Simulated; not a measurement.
Rg0.8+, configuration [Rn] 5f14 6d10 7s0.2 (fractional occupations, a model configuration). Calculated with a radial shooting solver on a logarithmic mesh with Libxc functionals: Dirac Kohn-Sham, PBE, spin-unpolarised, spherical densities, finite nucleus; Fermi nuclear charge, rms radius 6.05 fm (estimated from 0.836 A^(1/3) + 0.57 fm).

Normalised radial functions P(r) = r R(r) (large component), r in bohr:

```
   r/bohr * 6d3/2 (the largest magnitude, 0.833, reaches the edge; | marks zero)
0.0007211                             *
0.0009851                             *
 0.001346                             *
 0.001839                             *
 0.002492                             *
 0.003404                             *
 0.004651                             *
 0.006354                             *
  0.00868                             *
  0.01176                             |*
  0.01607                             |*
  0.02196                             | *
  0.02999                             |  *
  0.04098                             |    *
  0.05554                             |      *
  0.07587                             |     *
   0.1036                             | *
   0.1416                        *    |
   0.1919                    *        |
   0.2622                        *    |
   0.3582                             |      *
   0.4893                             |             *
   0.6685                             |  *
    0.906              *              |
    1.238  *                          |
    1.691   *                         |
     2.31            *                |
    3.156                    *        |
    4.277                          *  |
    5.843                            *|
    7.983                             *
```

6d3/2: eigenvalue -14.988 eV, 3 radial nodes at r = 0.117, 0.299, 0.706 bohr, <r> = 1.73 bohr, 90 % of the charge inside 2.62 bohr.

Run time: the calculation behind this took 0.19 s on one thread (processor not recorded).
